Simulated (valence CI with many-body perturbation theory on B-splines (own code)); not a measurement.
**Ts CXI: calculated level list**

Method: valence CI with perturbative core correlation (CI+MBPT): five valence electrons over a frozen Dirac-Fock core [He], a basis of 11 s, 11 p, 10 d, 8 f, 5 g, 2 h functions for each j, with the one-electron correlation potential Σ1 (screened to all orders), the two-electron term Σ2, the three-electron term Σ3, Breit, model QED; selected single and double excitations, second order for the rest, scaled by the run's own slope (own B-spline code, finite nucleus).

No measured spectrum was set against this ion. As an estimate, large intervals hold to a few tenths of a per cent, small ones and those within an open d or f shell to about a per cent. Among the levels kept, up to 5200 cm⁻¹ of a level comes from second order outside the variational space, and about a tenth of that is noise between levels of different J, which matters for small intervals. The start configuration was taken from a lighter ion of the sequence.

Levels 1 to 45 of 107, with energies above the lowest level, (2s^2 2p1/2^2 2p3/2) J=3/2. "Leading %" is the weight of the configuration and term that name the level; weights of strongly mixed levels are sums over their largest components and can fall short, so below about 35 % the name and the second component can differ from the true leading terms, or belong to a minority configuration. In the jj column 3d3/2^4 stands for four electrons in 3d with j = 3/2. Lifetimes count E1, E2, E3, M1 and M2 decay at the calculated energies, and are blank where another channel may lead or the interval is too uncertain; long ones can be off by a factor of two.

```tsv
No.	Configuration	Term	J	E (Ry)	Leading %	g	Lifetime	Leading jj
1	2s2 2p3	2P°	3/2	0.0	50	1.242		2s^2 2p1/2^2 2p3/2 (100 %)
2	2s2 2p3	4S°	3/2	1057.1	56	1.386	46.2 fs	2s^2 2p1/2 2p3/2^2 (100 %)
3	2s2 2p3	2D°	5/2	1057.6	100	1.092	214 fs	2s^2 2p1/2 2p3/2^2 (100 %)
4	2s2 2p3	2P°	1/2	1066.9	100	0.504	85.5 fs	2s^2 2p1/2 2p3/2^2 (100 %)
5	2s 2p4	4P	5/2	1097.1	67	1.364	1.91 fs	2s 2p1/2^2 2p3/2^2 (100 %)
6	2s 2p4	2S	1/2	1113.2	66	1.856	590 as	2s 2p1/2^2 2p3/2^2 (100 %)
7	2s 2p4	2P	3/2	1113.6	55	1.118	302 as	2s 2p1/2^2 2p3/2^2 (100 %)
8	2s2 2p2 3s	4P	1/2	1488.1	45	1.941	361 as	2s^2 2p1/2^2 3s (100 %)
9	2s2 2p2 3p	2P°	1/2	1500.5	48	0.600	24.8 fs	2s^2 2p1/2^2 3p1/2 (100 %)
10	2s2 2p2 3p	2P°	3/2	1812.2	37	1.293	3.45 fs	2s^2 2p1/2^2 3p3/2 (100 %)
11	2s2 2p2 3d	2D	3/2	1823.3	44	0.757	534 as	2s^2 2p1/2^2 3d3/2 (100 %)
12	2s2 2p2 3d	2D	5/2	1881.7	38	1.162	102 as	2s^2 2p1/2^2 3d5/2 (100 %)
13	2s2 2p3	2P°	3/2	2132.6	50	1.237	12.9 fs	2s^2 2p3/2^3 (99 %)
14	2s 2p4	4P	3/2	2162.4	88	1.549	600 as	2s 2p1/2 2p3/2^3 (100 %)
15	2s 2p4	2D	5/2	2164.5	67	1.212	609 as	2s 2p1/2 2p3/2^3 (100 %)
16	2s 2p4	2D	3/2	2176.9	59	0.912	256 as	2s 2p1/2 2p3/2^3 (100 %)
17	2s 2p4	2P	1/2	2177.3	66	1.287	254 as	2s 2p1/2 2p3/2^3 (100 %)
18	2p5	2P°	3/2	2222.6	99	1.239	205 as	2p1/2^2 2p3/2^3 (99 %)
19	2s2 2p2 4s	4P	1/2	2327.3	45	1.970	556 as	2s^2 2p1/2^2 4s (100 %)
20	2s2 2p2 4p	2P°	1/2	2331.8	48	0.631	869 as	2s^2 2p1/2^2 4p1/2 (100 %)
21	2s2 2p2 4p	2P°	3/2	2459.6	37	1.311	4.01 fs	2s^2 2p1/2^2 4p3/2 (100 %)
22	2s2 2p2 4d	2D	3/2	2464.0	44	0.776	784 as	2s^2 2p1/2^2 4d3/2 (100 %)
23	2s2 2p2 4d	2D	5/2	2489.0	38	1.179	232 as	2s^2 2p1/2^2 4d5/2 (100 %)
24	2s2 2p2 4f	2F°	5/2	2490.5	43	0.835	433 as	2s^2 2p1/2^2 4f5/2 (100 %)
25	2s2 2p2 4f	2F°	7/2	2501.6	39	1.122	457 as	2s^2 2p1/2^2 4f7/2 (100 %)
26	2s2 2p2 3s	4P	3/2	2549.9	88	1.604	631 as	2s^2 2p1/2 2p3/2 3s (100 %)
27	2s2 2p2 3s	2D	5/2	2550.3	66	1.233	570 as	2s^2 2p1/2 2p3/2 3s (100 %)
28	2s2 2p2 3s	2P	1/2	2551.3	67	1.249	274 as	2s^2 2p1/2 2p3/2 3s (100 %)
29	2s2 2p2 3s	2D	3/2	2551.7	64	0.870	287 as	2s^2 2p1/2 2p3/2 3s (100 %)
30	2s2 2p2 3p	4P°	1/2	2561.2	50	1.694	23.1 fs	2s^2 2p1/2 2p3/2 3p1/2 (100 %)
31	2s2 2p2 3p	4D°	3/2	2561.2	51	1.057	24.5 fs	2s^2 2p1/2 2p3/2 3p1/2 (100 %)
32	2s2 2p2 3p	2F°	5/2	2561.3	51	0.966	27.7 fs	2s^2 2p1/2 2p3/2 3p1/2 (100 %)
33	2s2 2p2 3p	2P°	3/2	2571.7	42	1.239	7.42 fs	2s^2 2p1/2 2p3/2 3p1/2 (97 %)
34	2s 2p3 3s	4P°	5/2	2584.8	50	1.504	712 as	2s 2p1/2^2 2p3/2 3s (100 %)
35	2s 2p3 3s	2P°	3/2	2590.1	34	1.338	296 as	2s 2p1/2^2 2p3/2 3s (98 %)
36	2s 2p3 3p	2D	5/2	2597.8	28	1.238	199 as	2s 2p1/2^2 2p3/2 3p1/2 (100 %)
37	2s 2p3 3p	4P	3/2	2598.7	30	1.559	488 as	2s 2p1/2^2 2p3/2 3p1/2 (100 %)
38	2s 2p3 3s	2P°	1/2	2599.5	44	0.798	183 as	2s 2p1/2^2 2p3/2 3s (100 %)
39	2s 2p3 3s	2P°	3/2	2602.1	42	1.318	298 as	2s 2p1/2^2 2p3/2 3s (99 %)
40	2s 2p3 3p	2P	1/2	2611.4	37	1.242	139 as	2s 2p1/2^2 2p3/2 3p1/2 (100 %)
41	2s 2p3 3p	2D	3/2	2611.5	37	0.919	193 as	2s 2p1/2^2 2p3/2 3p1/2 (100 %)
42	2s2 2p2 5s	4P	1/2	2693.0	45	1.982	966 as	2s^2 2p1/2^2 5s (100 %)
43	2s2 2p2 5p	2P°	1/2	2695.2	48	0.644	1.20 fs	2s^2 2p1/2^2 5p1/2 (100 %)
44	2s2 2p2 5p	2P°	3/2	2758.9	37	1.319	5.13 fs	2s^2 2p1/2^2 5p3/2 (100 %)
45	2s2 2p2 5d	2D	3/2	2760.7	44	0.784	1.28 fs	2s^2 2p1/2^2 5d3/2 (100 %)
```

The ionisation energy to 2s2 2p2 3P_0 of the next ion comes out as 44625 eV. All 107 levels together are meant to be complete up to 3016.8 Ry.

The calculation behind this took 62 s on one thread of Intel Xeon Platinum 8488C (Sapphire Rapids). The host was shared with other jobs.
